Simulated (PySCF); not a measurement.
# Spinor energies of Cm⁸⁴⁺ (curium, charge +84)

Start: [Ne] 3s2. Calculated with PySCF 2.14 in an even-tempered Gaussian basis (17 s from 36 bohr⁻², ratio 2.4; 15 p from 47 bohr⁻², ratio 2.4; 4 d from 150 bohr⁻², ratio 2.6; 4 f from 230 bohr⁻², ratio 2.6): generalised Hartree-Fock with the X2C-1e Hamiltonian and a Gaussian nucleus; one run each with spin-orbit coupling (SO) switched off, then screened by Boettger's factors.

```json
{"spinor shell": "1s1/2", "electrons": "2", "ε, spin-free (eV)": "-137786.4", "ε, screened SO (eV)": "-137709.7", "weight of nominal j (screened SO)": "1.000", "rms radius, screened SO (bohr)": "0.0143"}
{"spinor shell": "2s1/2", "electrons": "2", "ε, spin-free (eV)": "-32946.5", "ε, screened SO (eV)": "-32927.1", "weight of nominal j (screened SO)": "1.000", "rms radius, screened SO (bohr)": "0.0571"}
{"spinor shell": "2p1/2", "electrons": "2", "ε, spin-free (eV)": "-28528.7", "ε, screened SO (eV)": "-32158.0", "weight of nominal j (screened SO)": "1.000", "rms radius, screened SO (bohr)": "0.0476"}
{"spinor shell": "3s1/2", "electrons": "2", "ε, spin-free (eV)": "-13377.5", "ε, screened SO (eV)": "-13374.0", "weight of nominal j (screened SO)": "1.000", "rms radius, screened SO (bohr)": "0.138"}
```

(1) Where does 2p3/2 lie, and what is the 2p spin-orbit splitting (screened SO)?

```csv
quantity,spin-free,screened SO
E (hartree),-20975.98280,-21064.31237
M_J,0,0
⟨J²⟩,0.000,0.000
⟨L²⟩,0.000,0.119
⟨S²⟩,0.000,0.119
```

Breit and QED terms are absent; they matter most for the inner s and p1/2 levels.

Densities and radii are taken from the X2C orbitals without a picture-change correction, which distorts them close to the nucleus.

Without spin-orbit coupling the j labels of p, d and f shells carry no meaning; the spin-free column gives the mean over the occupied spinors of each nl shell.

## Answers

(1) At -27295.7 eV, 4862.3 eV above 2p1/2.
